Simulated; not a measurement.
Mt39+, 70 electrons, occupied as [Xe] 4f14 5d2.

Calculated with a radial shooting solver on a logarithmic mesh with Libxc functionals: scalar-relativistic Kohn-Sham, r2SCAN, spin-polarised, spherical densities, finite nucleus; open shells are filled with parallel spins first (spin-orbit coupling, left out, can overturn this in heavy ions); meta-GGA in the generalised Kohn-Sham scheme; Fermi nuclear charge, rms radius 6.02 fm (estimated from 0.836 A^(1/3) + 0.57 fm).

Energy parts (eV):
| part | energy |
|---|---|
| total | -1165976.95 |
| kinetic | 1514105.08 |
| electron-nucleus | -2983451.39 |
| Hartree | 319437.08 |
| exchange-correlation | -16067.72 |

Orbitals (lengths in bohr, moments of r in powers of bohr):
| orbital | occ. | eigenvalue (eV) | <r^2> |
|---|---|---|---|
| 1s up | 1 | -179993.0 | 0.0001548 |
| 1s down | 1 | -179993.0 | 0.0001548 |
| 2s up | 1 | -37266.40 | 0.002258 |
| 2s down | 1 | -37265.04 | 0.002257 |
| 2p up | 3 | -28853.20 | 0.002285 |
| 2p down | 3 | -28851.95 | 0.002285 |
| 3s up | 1 | -10892.29 | 0.01459 |
| 3s down | 1 | -10891.94 | 0.01459 |
| 3p up | 3 | -8629.711 | 0.01714 |
| 3p down | 3 | -8629.314 | 0.01714 |
| 3d up | 5 | -7175.909 | 0.01457 |
| 3d down | 5 | -7174.985 | 0.01457 |
| 4s up | 1 | -3973.278 | 0.06459 |
| 4s down | 1 | -3972.148 | 0.06462 |
| 4p up | 3 | -3230.754 | 0.07978 |
| 4p down | 3 | -3229.931 | 0.07978 |
| 4d up | 5 | -2670.247 | 0.08509 |
| 4d down | 5 | -2669.115 | 0.08505 |
| 4f up | 7 | -2146.183 | 0.07589 |
| 4f down | 7 | -2144.927 | 0.07581 |
| 5s up | 1 | -1863.785 | 0.2309 |
| 5s down | 1 | -1858.967 | 0.2302 |
| 5p up | 3 | -1591.207 | 0.2851 |
| 5p down | 3 | -1585.161 | 0.2844 |
| 5d up | 2 | -1361.656 | 0.3270 |
| 5d down | 0 | -1354.960 | 0.3261 |
| 5f up | 0 | -1143.624 | 0.3578 |
| 5f down | 0 | -1136.591 | 0.3561 |
| 6s up | 0 | -1076.421 | 0.6305 |
| 6s down | 0 | -1069.246 | 0.6305 |
| 6p up | 0 | -948.5122 | 0.7675 |
| 6p down | 0 | -940.8880 | 0.7710 |

The highest occupied level is 5d up at -1361.7 eV. Summed over all electrons, <r^2> = 5.641 bohr^2, which gives a Langevin (diamagnetic) susceptibility term of -4.47 x 10^-6 cm^3/mol. The spin density at the nucleus is -264.0 e/bohr^3 (1s -5.2, 2s -108.2, 3s 56.1, 4s 134.6, 5s -341.2). The electron density at the nucleus is 3.073e+07 e/bohr^3 (large components only). The density falls to 0.001 e/bohr^3 at r = 1.23 bohr.

The run behind this took 0.27 s of wall time on one thread (processor not recorded).
